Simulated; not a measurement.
Values are calculated unless marked as measured or tabulated.
The astatine ion At9+, configuration [Xe] 4f14 5d8 (the NIST ground configuration).

Level of theory: scalar-relativistic Kohn-Sham, PBE, spin-unpolarised, spherical densities, point nucleus (a radial shooting solver on a logarithmic mesh with Libxc functionals).

Energy parts (eV):
total: -621678.04
kinetic: 710818.45
electron-nucleus: -1548178.15
Hartree: 226744.60
exchange-correlation: -11062.94

Orbitals (lengths in bohr, moments of r in powers of bohr; <r^-3> diverges for s and p1/2; r(max) is where P^2 peaks):
orbital  occ.  eigenvalue (eV)       <r^4>    r(max)  <r^-3>
1s          2        -96080.44   2.946e-07  0.009291       -
2s          2        -17528.42  0.00004188   0.05429       -
2p          6        -14922.43  0.00003569   0.04555   34190
3s          2        -4377.693    0.001493    0.1532       -
3p          6        -3638.623    0.001697    0.1542    8045
3d         10        -2920.954    0.001303    0.1257   952.7
4s          2        -1132.451     0.03173    0.3433       -
4p          6        -890.3826     0.04295    0.3635    2022
4d         10        -621.3388     0.05618    0.3682   214.1
4f         14        -326.9806     0.07876    0.3272   45.22
5s          2        -315.7421      0.6511    0.7330       -
5p          6        -244.4525       1.057    0.8134   429.2
5d          8        -163.3151       2.231    0.9394   36.10
6s          0        -125.8191       10.83     1.531       -
6p          0        -104.1702       17.91     1.746   108.5

The highest occupied level is 5d at -163.32 eV. The density falls to 0.001 e/bohr^3 at r = 2.41 bohr. For comparison, the ionisation energy in NIST's Atomic Spectra Database is 169 eV (theoretical). In exact Kohn-Sham theory the highest level is minus the ionisation energy, but local and semilocal functionals leave it too shallow, through self-interaction and a potential that decays too fast; potentials with the right tail come closer.

Beside tabulated values, note that spin-unpolarised runs miss the spin-polarisation part of the exchange energy of open shells, and scalar-relativistic runs lack spin-orbit coupling.

The calculation behind this took 0.17 s on one thread (processor not recorded).
